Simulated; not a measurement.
Results of a calculation; reference values are marked as such.
All-electron atom: neutral uranium in [Rn] 5f3 6d1 7s2.

Level of theory: Dirac Kohn-Sham, PBE, spin-unpolarised, spherical densities, point nucleus; open shells are shared between the two j in proportion to 2j + 1 (a radial shooting solver on a logarithmic mesh with Libxc functionals).

Energy parts (eV):
| part | energy |
|---|---|
| total | -764173.88 |
| kinetic | 937914.27 |
| electron-nucleus | -1974053.37 |
| Hartree | 284990.38 |
| exchange-correlation | -13025.17 |

Orbitals (lengths in bohr, moments of r in powers of bohr; <r^-3> diverges for s and p1/2):
orbital,occ.,eigenvalue (eV),<r^-3>
1s1/2,2,-115835.3,-
2s1/2,2,-21632.09,-
2p1/2,2,-20852.93,-
2p3/2,4,-17023.08,35330
3s1/2,2,-5460.102,-
3p1/2,2,-5107.328,-
3p3/2,4,-4224.842,8762
3d3/2,4,-3668.829,1559
3d5/2,6,-3489.911,1200
4s1/2,2,-1391.112,-
4p1/2,2,-1232.423,-
4p3/2,4,-1002.373,2310
4d3/2,4,-750.4187,385.4
4d5/2,6,-708.1395,288.7
4f5/2,6,-377.1177,71.15
4f7/2,8,-366.1052,66.59
5s1/2,2,-308.8086,-
5p1/2,2,-247.3460,-
5p3/2,4,-192.9905,543.7
5d3/2,4,-103.2849,74.76
5d5/2,6,-95.2295,55.21
6s1/2,2,-47.6027,-
6p1/2,2,-29.8996,-
6p3/2,4,-21.0368,84.63
7s1/2,2,-4.2424,-
5f5/2,1.28571,-3.6975,5.708
5f7/2,1.71429,-2.8685,5.147
6d3/2,0.4,-2.6353,4.803
6d5/2,0.6,-2.1446,3.233

The highest occupied level is 6d5/2 at -2.145 eV. The density falls to 0.001 e/bohr^3 at r = 5.37 bohr. Summed over all electrons, <r^2> = 105.1 bohr^2, which gives a Langevin (diamagnetic) susceptibility term of -83.3 x 10^-6 cm^3/mol.

The run behind this took 0.18 s of wall time on one thread (processor not recorded).
